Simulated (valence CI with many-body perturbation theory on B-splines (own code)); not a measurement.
# Hyperfine factors and g values of Ra LXXV

Computed by valence CI with perturbative core correlation (CI+MBPT): four valence electrons over a frozen Dirac-Fock core [Ne], a basis of 11 s, 11 p, 9 d, 7 f, 5 g, 2 h, 1 i functions for each j, with the one-electron correlation potential Σ1 (screened to all orders), the two-electron term Σ2, the three-electron term Σ3, Breit, model QED; selected single and double excitations, second order for the rest (own B-spline code, finite nucleus).

The last digits are not significant, and no measured levels were compared; by estimate large intervals hold to a few tenths of a per cent, small ones and those within an open d or f shell to about a per cent.

A/g_I is the dipole constant over the nuclear g factor μ/I (μ in nuclear magnetons, uniformly magnetised nucleus), B/Q the quadrupole constant per barn. Both hold the static response of the core; the bare values leave it out. Large factors of s and p1/2 electrons are usually good to 5 to 10 %; those of open d and f shells near neutrality can be off by tens of per cent, and small factors of p3/2, d and f electrons come from cancelling terms and can be off by a factor of two or in sign, in half-filled shells by more. B is blank for J = 1/2, where it vanishes, and for nearly pure S terms. Energies count from the lowest level. Levels with J = 0 are left out.

Levels are named by their leading jj configuration (3d3/2^4 stands for four electrons in 3d with j = 3/2), which in mixed levels can hold well under half, so a name can repeat and another be missing. Letters in brackets count levels of one name in rising energy.

```csv
Level,E (eV),g,A/g_I (MHz),A/g_I bare,B/Q (MHz/b),B/Q bare
(3s^2 3p1/2 3p3/2) J=1,821.5,1.483,-719000,-703000,416000,412000
(3s^2 3p1/2 3p3/2) J=2,832.5,1.150,1510000,1490000,796000,788000
(3s 3p1/2^2 3p3/2) J=2,1047.8,1.493,3690000,3630000,794000,786000
(3s 3p1/2^2 3p3/2) J=1,1078.8,1.044,-2520000,-2460000,382000,379000
(3s^2 3p1/2 3d3/2) J=2,1095.6,0.749,1400000,1390000,172000,176000
(3s^2 3p1/2 3d3/2) J=1,1155.6,0.892,-1430000,-1390000,157000,158000
(3s^2 3p1/2 3d5/2) J=2,1301.9,1.274,-657000,-640000,128000,131000
(3s^2 3p1/2 3d5/2) J=3,1304.4,1.094,880000,871000,140000,143000
(3s 3p1/2^2 3d3/2) J=1,1327.7,0.456,-3190000,-3120000,73400,75200
(3s 3p1/2^2 3d3/2) J=2,1337.3,1.102,3590000,3540000,143000,147000
(3s 3p1/2^2 3d5/2) J=3,1528.2,1.327,2370000,2340000,136000,139000
(3s 3p1/2^2 3d5/2) J=2,1545.9,1.031,-2190000,-2140000,110000,113000
(3s^2 3p3/2^2) J=2,1663.5,1.309,405000,403000,36100,35700
(3s 3p1/2 3p3/2^2) J=2 [a],1855.3,1.521,2220000,2190000,102000,101000
(3s 3p1/2 3p3/2^2) J=3,1879.7,1.304,3250000,3200000,34000,33800
(3s 3p1/2 3p3/2^2) J=2 [b],1908.6,1.089,437000,437000,-19200,-18700
(3s 3p1/2 3p3/2^2) J=1 [a],1911.2,1.253,2200000,2170000,-544000,-539000
(3s 3p1/2 3p3/2^2) J=1 [b],1927.1,1.322,2760000,2720000,470000,465000
(3s^2 3p3/2 3d3/2) J=3,1963.8,1.066,410000,410000,935000,929000
(3s^2 3p3/2 3d3/2) J=1,1974.1,1.116,532000,530000,-420000,-417000
(3s^2 3p3/2 3d3/2) J=2,1975.1,1.051,-70800,-61200,-49800,-49300
(3s 3p1/2 3p3/2 3d3/2) J=2 [a],2113.8,1.118,875000,867000,-43200,-42700
(3s^2 3p3/2 3d5/2) J=4,2115.2,1.231,203000,205000,1010000,1000000
(3s 3p1/2 3p3/2 3d3/2) J=1 [a],2123.4,1.103,1240000,1220000,-377000,-375000
(3s^2 3p3/2 3d5/2) J=2,2128.5,1.209,126000,130000,-540000,-533000
(3s 3p1/2 3p3/2 3d3/2) J=3 [a],2130.7,1.112,2090000,2060000,314000,312000
(3p1/2^2 3p3/2^2) J=2,2144.7,1.222,1440000,1420000,-51400,-51800
(3s 3p1/2 3p3/2 3d3/2) J=4,2152.6,1.133,2550000,2510000,866000,862000
(3s^2 3p3/2 3d5/2) J=3,2153.6,1.205,219000,221000,-60500,-56900
(3s^2 3p3/2 3d5/2) J=1,2167.4,1.069,-74300,-66100,135000,135000
(3s 3p1/2 3p3/2 3d3/2) J=2 [b],2169.0,0.906,1670000,1650000,-292000,-288000
(3s 3p1/2 3p3/2 3d3/2) J=3 [b],2179.2,1.196,2020000,1990000,695000,690000
(3s 3p1/2 3p3/2 3d3/2) J=1 [b],2184.9,1.589,5290000,5200000,292000,289000
(3s 3p1/2 3p3/2 3d3/2) J=3 [c],2189.3,0.978,519000,518000,695000,692000
```

Cost: the calculation behind this took 3 min (wall time) on one thread of Arm Neoverse V2. The host was shared with other jobs, which can slow a run.
